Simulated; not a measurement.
Reactions of CH8ClNOSi2 (`CO[Si](N)([SiH3])Cl`).

Isolated molecules relaxed with PBE0-D4/def2-TZVP; ΔE leaves out vibrations. CCSD(T)/CBS adds triple-zeta CCSD(T) − MP2 to the extrapolated MP2 energy (def2 sets, frozen cores). DFT in def2-TZVPP. def2 core potentials past Kr. For Br, Ga, Sn outer-core shells are correlated without core-valence functions, which leaves a few kJ/mol of doubt a bond. Scalar relativity is left out up to krypton. One conformer a species, not always the lowest. Close contacts that the SMILES don't draw, and that count in the energies: H···Al 2.00 Å in `C[SiH]([AlH2])N[SiH3]`.

```json
{"reaction": "`CO[Si](N)([SiH3])Cl` + `OC1=CS1` → `[SiH3]OC1=CS1` + `CO[SiH](N)Cl`", "CCSD/CBS(def2) (kcal/mol)": "-23.3", "PBE0-D4 (kcal/mol)": "-18.0"}
{"reaction": "`CO[Si](N)([SiH3])Cl` + `[OH][SnH3]` → `[SiH3][O][SnH3]` + `CO[SiH](N)Cl`", "CCSD/CBS(def2) (kcal/mol)": "-26.9", "PBE0-D4 (kcal/mol)": "-21.1"}
{"reaction": "`CO[Si](N)([SiH3])Cl` + `[OH][Ga]([OH])[Br]` → `[OH][Ga]([Br])[O][SiH3]` + `CO[SiH](N)Cl`", "CCSD/CBS(def2) (kcal/mol)": "-25.1", "PBE0-D4 (kcal/mol)": "-19.6"}
{"reaction": "`CO[Si](N)([SiH3])Cl` + `C[SiH](N)[AlH2]` → `C[SiH]([AlH2])N[SiH3]` + `CO[SiH](N)Cl`", "CCSD/CBS(def2) (kcal/mol)": "-18.2", "PBE0-D4 (kcal/mol)": "-16.1"}
{"reaction": "`CO[Si](N)([SiH3])Cl` + `BO[SiH2]S` → `BO[SiH2]S[SiH3]` + `CO[SiH](N)Cl`", "CCSD/CBS(def2) (kcal/mol)": "-15.6", "PBE0-D4 (kcal/mol)": "-13.7"}
{"reaction": "`CO[Si](N)([SiH3])Cl` + `N[SiH2][SiH2]Cl` → `[SiH3]N[SiH2][SiH2]Cl` + `CO[SiH](N)Cl`", "CCSD/CBS(def2) (kcal/mol)": "-13.8", "PBE0-D4 (kcal/mol)": "-10.0"}
```

(1) Give the CCSD(T)/CBS values in the same order. (Estimate.)

Largest T1 diagnostic: 0.014, for `[OH][SnH3]`.

## Answers

(1) Computed: -22.7, -25.8, -24.0, -18.3, -15.5, -13.3 kcal/mol.

Wall-clock times of runs on species here (6 to 15 atoms): PBE0-D4/def2-TZVPP single point (14 runs), 0.8 to 10 s each on 2 to 4 threads, plus one NVIDIA H100 GPU for 2 of the runs; PBE0-D4/def2-TZVP vibrational analysis (9 runs), 21 s to 4 min each on 2 to 4 threads, plus one NVIDIA H100 GPU for one of the runs. They ran on various AMD EPYC, Arm Neoverse and Intel Xeon processors (where recorded). Some hosts and some GPUs were shared, so the times are rough. The program was a development build.
